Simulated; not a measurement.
Steps of a relaxation of `C[CH](C)[AlH][NH2]` with RKS PBE-D4/def2-SVP.

```sh
$ dft run in.yaml --threads 2 --pin off --events-out ev --progress --plain --max-ram 32768MiB --backend cpu
```

```yaml
crystal:
  periodic: [false, false, false]
  atoms:
    - {symbol: C, position_ang: [-0.911000, -0.818400, 0.946300]}
    - {symbol: C, position_ang: [0.302400, 0.053100, 0.712600]}
    - {symbol: C, position_ang: [1.517900, -0.830700, 0.710900]}
    - {symbol: Al, position_ang: [0.261700, 1.087200, -1.019600]}
    - {symbol: N, position_ang: [-1.342700, 0.869700, -2.157000]}
    - {symbol: H, position_ang: [-1.085100, -1.507200, 0.122300]}
    - {symbol: H, position_ang: [-0.875100, -1.302900, 1.912100]}
    - {symbol: H, position_ang: [-1.813100, -0.094800, 0.948800]}
    - {symbol: H, position_ang: [0.395800, 0.821100, 1.573000]}
    - {symbol: H, position_ang: [1.506200, -1.583700, -0.068100]}
    - {symbol: H, position_ang: [2.453800, -0.213000, 0.614500]}
    - {symbol: H, position_ang: [1.650600, -1.355200, 1.714000]}
    - {symbol: H, position_ang: [1.327100, 2.076600, -1.465500]}
    - {symbol: H, position_ang: [-1.243100, 1.542800, -2.925900]}
    - {symbol: H, position_ang: [-2.167100, 1.204700, -1.588800]}
basis:
  gaussian: {orbitals: def2-SVP}
hamiltonian: {xc: pbe, dispersion: d4}
relax: {f_tol: 0.03, max_steps: 200}
```

Positions (Å) and forces (eV/Å) along the path, 7 of 7 steps:

```xyz
15
step=1 energy=-11345.4720 eV
C    -0.911   -0.818    0.946   -1.795    2.579   -0.425
C     0.302    0.053    0.713    0.060    0.935    0.151
C     1.518   -0.831    0.711    1.747    0.670    1.625
Al    0.262    1.087   -1.020   -2.736   -1.010   -0.259
N    -1.343    0.870   -2.157    1.313    0.729    1.938
H    -1.085   -1.507    0.122   -0.072   -0.651   -0.331
H    -0.875   -1.303    1.912   -0.024   -0.704    0.765
H    -1.813   -0.095    0.949    0.564   -1.098    0.157
H     0.396    0.821    1.573   -0.061   -0.706   -0.854
H     1.506   -1.584   -0.068    0.007   -0.644   -0.631
H     2.454   -0.213    0.615   -0.153   -0.386   -0.169
H     1.651   -1.355    1.714   -0.159    0.097   -0.675
H     1.327    2.077   -1.466    0.979    0.625   -0.434
H    -1.243    1.543   -2.926   -0.211    0.065   -0.244
H    -2.167    1.205   -1.589    0.542   -0.502   -0.616
15
step=2 energy=-11345.9688 eV
C    -0.972   -0.759    0.941   -0.375    0.620   -0.102
C     0.309    0.047    0.697   -0.157    0.834    0.033
C     1.569   -0.816    0.722    0.392   -0.080    0.529
Al    0.221    1.135   -0.981   -1.037   -0.559   -0.565
N    -1.264    0.907   -2.130   -0.184    1.050    1.474
H    -1.143   -1.484    0.128   -0.042   -0.282   -0.069
H    -0.923   -1.292    1.905   -0.055   -0.294    0.211
H    -1.895   -0.110    0.975    0.444   -0.239    0.016
H     0.405    0.813    1.521   -0.020   -0.237   -0.209
H     1.553   -1.588   -0.065    0.035   -0.205   -0.226
H     2.513   -0.229    0.603   -0.223   -0.057   -0.062
H     1.677   -1.363    1.698   -0.065    0.096   -0.231
H     1.406    2.052   -1.495    0.229    0.118   -0.105
H    -1.287    1.622   -2.883   -0.084   -0.348    0.157
H    -2.191    1.013   -1.607    1.142   -0.416   -0.851
15
step=3 energy=-11346.1124 eV
C    -0.981   -0.738    0.941    0.092   -0.086   -0.003
C     0.300    0.077    0.689   -0.117    0.044   -0.035
C     1.557   -0.810    0.723    0.034   -0.112   -0.055
Al    0.222    1.145   -0.990    0.255   -0.154   -0.011
N    -1.197    0.970   -2.089   -1.913    0.632    0.685
H    -1.155   -1.486    0.136    0.019    0.005    0.041
H    -0.930   -1.302    1.903    0.004    0.011   -0.060
H    -1.891   -0.107    0.989   -0.052    0.085    0.013
H     0.402    0.826    1.509   -0.002    0.030    0.055
H     1.538   -1.590   -0.072   -0.010    0.049    0.017
H     2.494   -0.230    0.586    0.011    0.031   -0.012
H     1.654   -1.357    1.688   -0.021    0.019    0.021
H     1.457    2.032   -1.528   -0.069   -0.057    0.027
H    -1.326    1.694   -2.826    0.039   -0.537    0.282
H    -2.166    0.825   -1.630    1.729    0.040   -0.966
15
step=4 energy=-11346.2607 eV
C    -0.977   -0.738    0.918   -0.033    0.039    0.071
C     0.306    0.073    0.690    0.055   -0.037   -0.134
C     1.567   -0.811    0.735    0.001   -0.005    0.044
Al    0.261    1.130   -0.994   -0.065   -0.027    0.014
N    -1.240    1.123   -1.968   -0.232    0.218   -0.095
H    -1.111   -1.522    0.143   -0.010   -0.012   -0.047
H    -0.972   -1.263    1.901    0.021   -0.001   -0.002
H    -1.886   -0.100    0.899    0.000   -0.023    0.006
H     0.395    0.824    1.509   -0.003    0.047    0.063
H     1.565   -1.575   -0.073   -0.008   -0.016    0.007
H     2.502   -0.223    0.622   -0.001    0.010   -0.003
H     1.647   -1.367    1.698    0.001   -0.012   -0.001
H     1.505    1.958   -1.569    0.016   -0.001   -0.025
H    -1.433    1.677   -2.805    0.288    0.105   -0.152
H    -2.149    0.764   -1.677   -0.029   -0.284    0.255
15
step=5 energy=-11346.2644 eV
C    -0.981   -0.734    0.916   -0.010    0.022    0.015
C     0.305    0.076    0.684    0.014   -0.063    0.015
C     1.564   -0.811    0.735   -0.025   -0.006    0.005
Al    0.244    1.130   -0.995   -0.074    0.054   -0.029
N    -1.281    1.181   -1.940    0.767    0.055    0.333
H    -1.132   -1.496    0.121   -0.006   -0.030   -0.006
H    -0.961   -1.281    1.885   -0.003   -0.006   -0.004
H    -1.888   -0.091    0.924    0.012   -0.011    0.022
H     0.394    0.825    1.507   -0.003    0.026   -0.012
H     1.544   -1.599   -0.050    0.003    0.001   -0.004
H     2.495   -0.226    0.586    0.025   -0.004    0.004
H     1.662   -1.341    1.710   -0.010    0.003    0.005
H     1.486    1.956   -1.576    0.022    0.023   -0.022
H    -1.365    1.701   -2.812   -0.336   -0.065   -0.111
H    -2.109    0.660   -1.666   -0.376   -0.001   -0.210
15
step=6 energy=-11346.2838 eV
C    -0.978   -0.734    0.928   -0.004   -0.014    0.010
C     0.307    0.075    0.687   -0.016   -0.005    0.015
C     1.563   -0.816    0.735    0.001   -0.002   -0.009
Al    0.247    1.141   -0.987    0.033    0.025   -0.024
N    -1.256    1.171   -1.955   -0.048    0.016   -0.035
H    -1.144   -1.487    0.126    0.001   -0.009    0.004
H    -0.941   -1.296    1.890   -0.005    0.008   -0.016
H    -1.884   -0.092    0.961    0.010    0.005    0.009
H     0.401    0.824    1.510   -0.002    0.012   -0.004
H     1.543   -1.598   -0.055    0.000   -0.009    0.001
H     2.498   -0.235    0.593    0.009   -0.001    0.007
H     1.653   -1.350    1.708    0.000   -0.002   -0.002
H     1.488    1.978   -1.563   -0.012   -0.002    0.009
H    -1.396    1.680   -2.829    0.067    0.048   -0.040
H    -2.124    0.686   -1.720   -0.036   -0.067    0.073
15
step=7 energy=-11346.2848 eV
C    -0.979   -0.734    0.930    0.000    0.022   -0.008
C     0.306    0.075    0.685    0.014   -0.015   -0.012
C     1.561   -0.818    0.732    0.000    0.010    0.010
Al    0.248    1.146   -0.989   -0.022   -0.024    0.007
N    -1.258    1.170   -1.954    0.009    0.012   -0.013
H    -1.149   -1.488    0.131    0.002   -0.001    0.002
H    -0.940   -1.293    1.892    0.004    0.002   -0.001
H    -1.882   -0.088    0.966   -0.006   -0.002    0.004
H     0.402    0.828    1.504    0.003   -0.010    0.006
H     1.542   -1.601   -0.058   -0.007    0.004    0.001
H     2.499   -0.239    0.593    0.000    0.000    0.001
H     1.649   -1.354    1.705    0.001   -0.001   -0.001
H     1.485    1.993   -1.557   -0.004    0.006    0.000
H    -1.387    1.680   -2.831   -0.002    0.003   -0.002
H    -2.120    0.672   -1.719    0.006   -0.005    0.006
```

Run time 21 s (2 threads of an AMD EPYC 7R13 on a shared host); peak host memory 0.47 GiB.
